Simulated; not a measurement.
Reaction (formal exchange of groups at a Te–C bond): `C=C[Te][SiH3]` + `C#[C][AlH][CH3]` → `[CH3][AlH][Te][SiH3]` + `C#CC=C`

Program: an electronic-structure code. Geometries: PBE0-D4/def2-TZVP. ΔE: electronic, gas phase. CCSD(T)/CBS is the MP2 limit (def2-TZVPP, def2-QZVPP) plus CCSD(T) − MP2 in def2-TZVPP, frozen cores. This one scheme is used for every species. DFT in def2-TZVPP. B3LYP here is the variant with VWN-RPA as its local correlation; programs differ in this. def2 core potentials past Kr. For Te outer-core shells are correlated without core-valence functions, which leaves a few kJ/mol of doubt a bond. One conformer a species, not always the lowest.

Task: Is it downhill or uphill in electronic energy at CCSD(T)/CBS, and by how much? (An estimate is asked.)

Result: The calculation gave: Downhill: ΔE = -22.3 kcal/mol.

Task: What do these levels give: r2SCAN-D4, ωB97X-V, ωB97M-V, r2SCAN, PBE0, B3LYP, HF/def2-TZVPP, MP2/def2-TZVPP, SCS-MP2/def2-TZVPP, CCSD(T)/def2-TZVPP, MP2/def2-QZVPP, HF/CBS(def2)? (Best estimate.)

Result: Computed: r2SCAN-D4 -25.0, ωB97X-V -22.9, ωB97M-V -22.7, r2SCAN -24.9, PBE0 -26.1, B3LYP -23.0, HF/def2-TZVPP -23.5, MP2/def2-TZVPP -23.1, SCS-MP2/def2-TZVPP -21.6, CCSD(T)/def2-TZVPP -21.9, MP2/def2-QZVPP -23.2, HF/CBS(def2) -23.1 kcal/mol.

Largest T1 diagnostic among the species: 0.012.

From PBE to PBE0 (25 % exact exchange), in def2-TZVPP and without D4, ΔE moves by −0.9 kcal/mol.

Wall-clock times of runs on species here (8 to 11 atoms): PBE0-D4/def2-TZVPP single point (4 runs), 0.9 to 5.5 s each; PBE0-D4/def2-TZVP vibrational analysis (3 runs), 33 s to 1.9 min each. They ran on 2 to 4 threads of various AMD EPYC and Arm Neoverse processors (where recorded). Some hosts were shared, so the times are rough. The program was a development build.
